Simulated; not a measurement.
C2H4Si, SMILES `C=C[SiH]` (charge 0, multiplicity 3).

Cartesian coordinates (Å):
SMILES: [SiH]C=C
```xyz
7

C     -0.9644    -0.1751     0.1910
C      0.0268     0.6372    -0.2152
Si     1.7832     0.1530    -0.2965
H     -0.7816    -1.1978     0.5053
H     -1.9955     0.1630     0.2209
H     -0.2232     1.6516    -0.5175
H      2.1546    -1.2319     0.1120
```
Charge 0, spin multiplicity 3.

### Question
Give the CASSCF energy and the corrected energy for the program with frozen-core fic-MRCISD+Q@CASSCF(2e,2o)/cc-pVTZ // PBE0-D3(BJ)/def2-TZVP.

### Answer

* **CASSCF energy**: -366.9329 Ha (equal to the ROHF energy, since a triplet with two electrons in two orbitals is a single configuration)
* **corrected energy**: -367.3805 Ha
* **weight of the reference**: 0.875
